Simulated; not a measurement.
A geometry optimisation was started from the structure below. CH7OSi2 (charge +1), drawn as OC[SiH2][SiH2+].

```xyz
11

C      1.0182    -0.6048    -0.2617
Si    -0.1453     0.8353     0.0130
Si    -2.2344     0.0713     0.2083
O      2.3314    -0.1420    -0.4075
H      0.9426    -1.3177     0.5893
H      0.7156    -1.1315    -1.1900
H     -0.0643     1.7558    -1.1306
H      0.2346     1.5439     1.2440
H     -2.8816    -0.4363    -1.0105
H     -2.5724    -0.6547     1.4415
H      2.6555     0.0808     0.5041
```
Charge +1, spin multiplicity 1.

The numbers are results of B3LYP (VWN5)-D3(BJ)/def2-TZVP, restricted, not measurements.

After 16 energy evaluations the energy has fallen by 0.381 eV and the intended bonds are there. The end point (C1): minimum.

Final geometry:
```xyz
11

C      1.1349    -0.6480    -0.2712
Si    -0.0893     0.8197     0.0096
Si    -2.2819    -0.0274     0.2033
O      2.3722     0.0260    -0.3681
H      1.1027    -1.3951     0.5231
H      0.9287    -1.1315    -1.2262
H     -0.1431     1.7103    -1.1617
H      0.1572     1.5017     1.2928
H     -3.1288    -0.3981    -0.9498
H     -2.9013    -0.4512     1.4766
H      2.8485    -0.0064     0.4716
```

Another start of this set ends 2.88 eV lower at this level ([H]/[O+]=[SiH]/C[SiH3]; C1). Bonds are judged by distance (1.2 times the sum of covalent radii, 1.32 for bridging hydrogen, 1.5 where pieces are held stiffly; atoms across a flat four-ring of two O, N, S or halogen bridges, and doubly bridged s-block atoms, are not joined).
